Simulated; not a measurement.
Values are calculated unless marked as measured or tabulated.
All-electron atom: neutral bohrium in [Rn] 5f14 6d5.5 7s1.5 (fractional occupations, a model configuration).

Level of theory: scalar-relativistic Kohn-Sham, PBE, spin-unpolarised, spherical densities, finite nucleus; Fermi nuclear charge, rms radius 5.97 fm (estimated from 0.836 A^(1/3) + 0.57 fm) (a radial shooting solver on a logarithmic mesh with Libxc functionals).

Energy parts (eV):
total: -1128721.56
kinetic: 1439549.58
electron-nucleus: -2959577.63
Hartree: 408319.18
exchange-correlation: -17012.68

Orbitals (lengths in bohr, moments of r in powers of bohr; r(90%) holds 90 % of the orbital's charge):
\begin{tabular}{lrrrrr}
orbital & occ. & eigenvalue (eV) & r(90%) & <1/r> & <r^2> \\ \hline
1s & 2 & -169863.5 & 0.0202 & 166.8 & 0.0001649 \\
2s & 2 & -33816.13 & 0.0707 & 39.42 & 0.002412 \\
2p & 6 & -26210.12 & 0.0725 & 29.47 & 0.002397 \\
3s & 2 & -8939.269 & 0.172 & 14.21 & 0.01559 \\
3p & 6 & -6894.562 & 0.187 & 11.50 & 0.01808 \\
3d & 10 & -5527.722 & 0.177 & 10.43 & 0.01533 \\
4s & 2 & -2479.791 & 0.356 & 6.228 & 0.06995 \\
4p & 6 & -1816.654 & 0.397 & 5.191 & 0.08629 \\
4d & 10 & -1295.835 & 0.419 & 4.662 & 0.09306 \\
4f & 14 & -793.8087 & 0.415 & 4.313 & 0.08546 \\
5s & 2 & -607.2025 & 0.698 & 2.926 & 0.2757 \\
5p & 6 & -389.9083 & 0.807 & 2.433 & 0.3641 \\
5d & 10 & -205.0000 & 0.938 & 2.063 & 0.4774 \\
5f & 14 & -35.5919 & 1.28 & 1.575 & 0.8149 \\
6s & 2 & -96.8473 & 1.49 & 1.281 & 1.236 \\
6p & 6 & -43.1730 & 1.92 & 0.9778 & 1.998 \\
6d & 5.5 & -4.0831 & 3.56 & 0.5830 & 6.080 \\
7s & 1.5 & -7.0794 & 4.29 & 0.4340 & 9.622 \\
\end{tabular}

The highest occupied level is 6d at -4.083 eV. The density falls to 0.001 e/bohr^3 at r = 4.72 bohr. Summed over all electrons, <r^2> = 84.35 bohr^2, which gives a Langevin (diamagnetic) susceptibility term of -66.8 x 10^-6 cm^3/mol. The electron density at the nucleus is 2.567e+07 e/bohr^3 (large components only).

Run time: the calculation behind this needed 0.17 s of wall time on one thread (processor not recorded).
